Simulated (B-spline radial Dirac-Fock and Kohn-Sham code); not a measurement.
**Magnetic form factor of the 4f shell of Pa⁴⁰⁺**

System: the Pa⁴⁰⁺ ion, 1s2 2s2 2p6 3s2 3p6 3d10 4s2 4p6 4d10 4f5.

Level of theory: configuration-average Dirac-Fock orbitals; an atomic code on a B-spline grid. ⟨j_K⟩ is the integral of the 4f radial density with the spherical Bessel function j_K(4πsr), s = sin θ/λ.

Hund's rules give S = 5/2, L = 5, J = 5/2 for 4f5, so g = 0.286, and the dipole approximation is F = ⟨j0⟩ + C₂⟨j2⟩ with C₂ = (2 − g)/g = 6.000.

```
s (Å⁻¹)    ⟨j0⟩    ⟨j2⟩    ⟨j4⟩    ⟨j6⟩  F (dipole)
      0  1.0000  0.0000  0.0000  0.0000      1.0000
   0.05  0.9979  0.0008  0.0000  0.0000      1.0029
    0.1  0.9917  0.0033  0.0000  0.0000      1.0116
   0.15  0.9815  0.0074  0.0000  0.0000      1.0258
    0.2  0.9673  0.0130  0.0001  0.0000      1.0453
   0.25  0.9493  0.0200  0.0002  0.0000      1.0696
    0.3  0.9278  0.0284  0.0003  0.0000      1.0984
   0.35  0.9030  0.0380  0.0006  0.0000      1.1309
    0.4  0.8752  0.0486  0.0010  0.0000      1.1666
   0.45  0.8446  0.0600  0.0016  0.0000      1.2047
    0.5  0.8116  0.0722  0.0023  0.0000      1.2446
    0.6  0.7399  0.0977  0.0045  0.0001      1.3263
    0.7  0.6627  0.1238  0.0078  0.0003      1.4057
    0.8  0.5829  0.1490  0.0124  0.0006      1.4772
    0.9  0.5030  0.1721  0.0182  0.0012      1.5359
      1  0.4255  0.1921  0.0253  0.0021      1.5782
    1.1  0.3520  0.2083  0.0334  0.0033      1.6016
    1.2  0.2841  0.2202  0.0424  0.0050      1.6050
    1.4  0.1686  0.2308  0.0618  0.0098      1.5533
    1.6  0.0821  0.2254  0.0808  0.0167      1.4347
```

Radial moments of the shell: ⟨r²⟩ = 0.1127, ⟨r⁴⟩ = 0.02033, ⟨r⁶⟩ = 0.005385 in powers of bohr.

Values without a named source are computed, but for edge energies of neutral atoms, which are taken from tables.
